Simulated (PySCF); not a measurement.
# Telling isomers of C₅H₅FO₂ apart by NMR

In vacuum, non-relativistic Hamiltonian, single conformer, rapidly exchanging positions averaged. Coordinates at the GFN2-xTB level; NMR shieldings at PBE0/pcSseg-1/GIAO; PySCF 2.14.0 with density-fitted response routines.

Shifts are taken against calculated references (same method and geometry level): 1H and 13C against TMS. Splittings of carbon signals by F and P are missing where no couplings were computed. Where no couplings were computed, multiplicities follow the n + 1 count of equivalent neighbours, and m marks all less simple cases (inequivalent or close neighbours, rings, F or P nearby). Acid and N–H amide carbonyl carbons lie up to 10 ppm further downfield in solution (hydrogen bonding). Shifts are as computed. Against solution values, carbons near 30 ppm lie about +3 ppm off and those near 130 ppm about +5 ppm. Of 1211 compounds with measured shifts, 218 miss one by over three times the rms of a fit or turn the order of signals round; such compounds aren't used in these exercises. OH and NH positions are gas-phase values without hydrogen bonding to other molecules.

(1) Tabulate the signals of `O=C(O)C(F)=C1CC1`, `O=C1OCC=C1CF`, `O=CC1=C(F)OCC1` and their relative energies.

(2) What is the quickest way to tell O=C(O)C(F)=C1CC1 from O=C1OCC=C1CF?

(3) What is the quickest way to tell O=C1OCC=C1CF from O=CC1=C(F)OCC1?

(4) What is the quickest way to tell O=C(O)C(F)=C1CC1 from O=CC1=C(F)OCC1?

Results:

(1) 
| SMILES | carbon types | δC | δH | E rel. (kcal/mol) |
| --- | --- | --- | --- | --- |
| O=C(O)C(F)=C1CC1 | 3×C 2×CH2 | 166.3, 150.1, 127.0, 8.9, 7.0 | 6.37 (br s, 1H), 1.70 (m, 2H), 1.48 (m, 2H) | 26.2 |
| O=C1OCC=C1CF | 2×C 1×CH 2×CH2 | 174.3, 150.7, 142.2, 84.3, 73.9 | 7.39 (m, 1H), 5.66 (m, 2H), 5.03 (m, 2H) | 0.0 |
| O=CC1=C(F)OCC1 | 2×C 1×CH 2×CH2 | 183.4, 180.4, 95.2, 70.4, 29.4 | 10.11 (m, 1H), 4.69 (m, 2H), 3.13 (m, 2H) | 14.6 |

Energies are electronic energies at PBE0/pcSseg-1 on these geometries, without zero-point or thermal terms, each for the one conformer computed, which needn't be the lowest.

(2) Both give the same number of carbon signals, but DEPT or the intensities differ. The first has a three-membered-ring carbon (CH2) at 8.9 ppm, the second a β carbon of a C=C–C=O unit (CH) at 150.7 ppm. Their most deshielded carbons lie at 166.3 and 174.3 ppm. In the proton spectra the most deshielded non-exchanging signals are 1.70 (m, 2H) and 7.39 (m, 1H).

(3) Both give the same number of carbon signals, with the same numbers of each carbon type, so the positions decide. The first has an α carbon of a C=C–C=O unit (C) at 142.2 ppm, the second a β carbon of an enol-ether or enamine type C=C (C) at 95.2 ppm. Their most deshielded carbons lie at 174.3 and 183.4 ppm. In the proton spectra the most deshielded non-exchanging signals are 7.39 (m, 1H) and 10.11 (m, 1H).

(4) Both give the same number of carbon signals, but DEPT or the intensities differ. The first has a β carbon of a C=C–C=O unit (C) at 127.0 ppm, the second an aldehyde carbonyl carbon (CH) at 183.4 ppm. Their most deshielded carbons lie at 166.3 and 183.4 ppm. In the proton spectra the most deshielded non-exchanging signals are 1.70 (m, 2H) and 10.11 (m, 1H).

Cost: 3 timed runs behind this (PBE0/pcSseg-1 NMR shielding; inputs of 13 atoms) needed 18 to 28 s of wall time each, on one thread of Arm Neoverse V1 (where recorded). Some hosts were shared with other jobs.
